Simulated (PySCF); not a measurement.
Highest harmonic wavenumber (cm⁻¹) of eight silicon and germanium compounds: PBE-D3(BJ) beside PBE0-D3(BJ), computed with PySCF for isolated molecules in the bases named; differences from unrounded values. The eight are the first of their class met in an unordered collection, after screening for sound electronic states; none was chosen by its value. Each level has its own optimised geometry.

```csv
molecule,basis,PBE0-D3(BJ),PBE-D3(BJ),difference
"CH7ClN2Si, SMILES Cl[Si@H](N)CN",def2-SVP,3697,3568,-129
"C3H14Si3, SMILES C[C@H](C[SiH3])[SiH2][SiH3]",def2-SVP,3135,3046,-89
"C₂H₇NOSi, SMILES OC/C=N/[SiH3]",def2-SVP,3882,3701,-182
"ClH₅SSi₂, SMILES [SiH3]S[SiH2]Cl",def2-SVP,2281,2203,-78
"C₂H₄FNOSi, SMILES C[Si@@H](F)OC#N",def2-SVP,3180,3093,-87
"C2H4ClFOSi, SMILES O=CC[Si@@H](F)Cl",def2-SVP,3155,3067,-89
"Ge(H)(Cl)2(Me) (CH4Cl2Ge), SMILES [Cl][GeH]([CH3])[Cl]",def2-SVP,3198,3113,-85
"CH₈FNSi₂, SMILES NC[SiH2][SiH2]F",def2-SVP,3623,3484,-139
```

PBE-D3(BJ) lies below PBE0-D3(BJ) in 8 and above it in 0 of the eight; the mean signed difference is -110 and the largest -182 cm⁻¹.
